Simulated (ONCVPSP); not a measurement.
**Cutoff test, Pu (Z = 94), ONCV**

plutonium (Pu), optimised norm-conserving Vanderbilt (ONCV), made with ONCVPSP 4.0.1 (PBE, scalar-relativistic). Core [Xe] 4f14 5d10, reference 5f6 6s2 6p6 7s2. Waves: 6s+7s: rc 2.45 bohr, ncon 4, nbas 7, qcut 5.8 1/bohr, 2 projectors; 6p: rc 2.45 bohr, ncon 4, nbas 7, qcut 5 1/bohr, 1 projector; d scattering state at 0.04 Ha: rc 2.35 bohr, ncon 4, nbas 7, qcut 3.6 1/bohr, 2 projectors, debl 2.3 Ha; 5f: rc 1.40 bohr, ncon 4, nbas 9, qcut 10.3 1/bohr, 2 projectors, debl 2.7 Ha. Local part: polynomial inside 1.00 bohr (lpopt 5, dvloc0 4 Ha). Core correction: none.

In the d channel the program set the typed energies aside and used 0.050, 2.350 Ha.

Question: For each optimised wave give the share of its norm inside rc, the residual kinetic energy above qcut (Ha) and the cutoffs (Ha) for errors of 10, 1, 0.1 and 0.01 mHa per electron.

Answer:

```tsv
wave	norm inside rc	residual KE	10 mHa	1 mHa	0.1 mHa	0.01 mHa
6s	0.975	1.7e-07	7.3	10.2	12.3	13.8
7s	0.088	2.9e-07	5.5	9.5	12.2	14.2
6p	0.869	1.2e-05	3.8	8.1	10.7	13.5
d projector 1	0.466	1.7e-04	3.8	5.2	9.7	28.4
d projector 2	0.146	1.2e-03	5.4	7.6	19.8	34.5
5f	0.593	9.8e-05	39.7	46.7	53.8	167.5
f projector 2	0.074	1.5e-04	39.1	47.4	54.7	128.7
```

The occupied waves need 47 Ha and 54 Ha for 1 and 0.1 mHa. Note: ghosts flagged at negative energy: s at -292.2 eV, p at -133.5 eV; GHOST(+) flagged for d at 67.0 eV. A true bound ghost makes a file unfit for plane-wave use. 2 of 4 tests not solved or not reliable.

Run time: the ONCVPSP run behind this took 4.2 s on one thread (processor not recorded).
